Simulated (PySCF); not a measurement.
Substituent effects on chemical shifts

Parent skeleton `[SiH3:1][CH2:2][C:3]1=[CH:4][SiH2:5][CH2:6]1`; one hydrogen on atom 4 is replaced by X. Hydrogens on one atom are averaged.

One conformer, gas phase, non-relativistic, fast rotation and ring inversion assumed for equivalent nuclei. Shielding tensors at PBE0/pcSseg-1 (GIAO); structure optimised with GFN2-xTB; PySCF 2.14.0 with density-fitted response routines.

References, each an isolated molecule treated in the same way: TMS for $^{29}$Si (σref 349.16) and $^{13}$C (σref 186.93) and $^{1}$H (σref 31.72).

Parent (X = H): Si1 -69.8, C2 24.1, C3 175.1, C4 130.3, Si5 -55.7, C6 21.3, H(Si1) 3.98, H(C2) 2.12, H(Si5) 4.80 ppm. Effects are Δδ = δ(X) − δ(H), positive for deshielding.

(1) Give Δδ (ppm) for X = cPr, nPr, NMe2, C(S)CH3, CH2NH2, COOH, NHCOCH3, SO3H, CN.

(2) Which position responds most, and to which substituents?

Results:

(1) 
```csv
X,SMILES,Si1,C2,C3,C4,Si5,C6,H(Si1),H(C2),H(Si5)
cPr,[SiH3]CC1=C(C2CC2)[SiH2]C1,-6.0,-6.1,-15.8,+20.3,-2.6,-3.8,-0.03,+0.05,-0.14
nPr,CCCC1=C(C[SiH3])C[SiH2]1,-5.8,-6.2,-10.0,+18.1,+0.2,-2.0,-0.07,-0.03,-0.01
NMe2,CN(C)C1=C(C[SiH3])C[SiH2]1,-2.5,-6.3,-35.0,+21.8,+1.5,-6.4,-0.02,-0.10,+0.14
C(S)CH3,CC(=S)C1=C(C[SiH3])C[SiH2]1,+1.8,+1.1,-2.7,+24.9,-5.3,-0.5,+0.09,+0.48,-0.16
CH2NH2,NCC1=C(C[SiH3])C[SiH2]1,-5.9,-5.7,-12.1,+19.2,+1.2,-1.2,-0.10,-0.10,+0.05
COOH,O=C(O)C1=C(C[SiH3])C[SiH2]1,-0.4,+0.6,+21.0,-3.7,+2.2,+1.0,-0.02,+0.74,+0.10
NHCOCH3,CC(=O)NC1=C(C[SiH3])C[SiH2]1,-7.4,-7.8,-41.4,+2.7,-5.4,+7.1,-0.10,-0.20,+0.22
SO3H,O=S(=O)(O)C1=C(C[SiH3])C[SiH2]1,+1.6,+2.0,+22.5,-4.4,+12.5,+1.0,+0.26,+0.32,+0.33
CN,N#CC1=C(C[SiH3])C[SiH2]1,+1.1,+0.6,+15.5,-19.5,+9.4,+1.2,+0.05,+0.32,+0.14
```

(2) C3: from -41.4 ppm with NHCOCH3 to +22.5 ppm with SO3H.

Time and hardware: 10 timed runs behind this (PBE0/pcSseg-1 NMR shielding; inputs of 16 to 25 atoms) took 79 s to 3.8 min of wall time each (median 2.9 min), on one thread of Intel Xeon at 2.5 GHz. The hosts were shared with other jobs.
